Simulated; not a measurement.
Au+, 78 electrons, occupied as [Xe] 4f14 5d10.

All-electron calculation, scalar-relativistic Kohn-Sham, Wu-Cohen GGA, spin-polarised, spherical densities, finite nucleus; Fermi nuclear charge, rms radius 5.4371 fm. Program: a radial shooting solver on a logarithmic mesh with Libxc functionals.

Energy parts (hartree):
part                       energy
total                 -19006.0173
kinetic                21252.3397
electron-nucleus      -47259.1935
Hartree                 7361.6045
exchange-correlation    -360.7680

Orbitals (lengths in bohr, moments of r in powers of bohr; r(max) is where P^2 peaks):
\begin{tabular}{lrrr}
orbital & occ. & eigenvalue (hartree) & r(max) \\ \hline
1s & 2 & -2967.258 & 0.01042 \\
2s & 2 & -523.8283 & 0.06019 \\
2p & 6 & -453.1092 & 0.04981 \\
3s & 2 & -123.8715 & 0.1697 \\
3p & 6 & -103.3468 & 0.1690 \\
3d & 10 & -81.36060 & 0.1376 \\
4s & 2 & -27.12153 & 0.3827 \\
4p & 6 & -20.38756 & 0.4028 \\
4d & 10 & -12.28726 & 0.4103 \\
5s & 2 & -4.29549 & 0.8478 \\
4f & 14 & -3.29539 & 0.3754 \\
5p & 6 & -2.51311 & 0.9527 \\
5d & 10 & -0.56452 & 1.215 \\
6s & 0 & -0.48596 & 2.230 \\
6p & 0 & -0.24303 & 2.990 \\
\end{tabular}

The highest occupied level is 5d at -15.361 eV. For comparison, the ionisation energy in NIST's Atomic Spectra Database is 20.20 eV (measured). In exact Kohn-Sham theory the highest level is minus the ionisation energy, but local and semilocal functionals leave it too shallow, through self-interaction and a potential that decays too fast; potentials with the right tail come closer. Summed over all electrons, <r^2> = 48.27 bohr^2, which gives a Langevin (diamagnetic) susceptibility term of -38.2 x 10^-6 cm^3/mol. The electron density at the nucleus is 2.3e+06 e/bohr^3 (large components only).

The calculation behind this took 0.27 s (wall time) on one thread (processor not recorded).
